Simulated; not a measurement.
Results of a calculation; reference values are marked as such.
The lanthanum ion La+, configuration [Xe] 5d2 (the NIST ground configuration). Code: a radial shooting solver on a logarithmic mesh with Libxc functionals. Model: Dirac Kohn-Sham, PBE, spin-unpolarised, spherical densities, finite nucleus; open shells fill j = l - 1/2 first; Fermi nuclear charge, rms radius 4.855 fm.

Normalised radial functions P(r) = r R(r) (large component), r in bohr:

r,4p3/2
0.002882,0.0085
0.003906,0.0149
0.005252,0.0256
0.007061,0.0433
0.009493,0.0720
0.01276,0.1168
0.01716,0.1831
0.02307,0.2740
0.03102,0.3836
0.0417,0.4879
0.05652,0.5333
0.07599,0.4364
0.1022,0.1347
0.1374,-0.3314
0.1847,-0.7318
0.2483,-0.7073
0.3338,-0.0767
0.4488,0.8386
0.6034,1.3726
0.8177,1.1736
1.099,0.6125
1.478,0.1940
1.987,0.0343
2.672,0.0029
3.592,0.0001
4.83,0.0000
6.493,0.0000
8.73,0.0000

4p3/2: eigenvalue -198.22 eV, 2 radial nodes at r = 0.112, 0.342 bohr, <r> = 0.702 bohr, 90 % of the charge inside 1.02 bohr.

Time and hardware: the run behind this needed 0.14 s of wall time on one thread (processor not recorded).
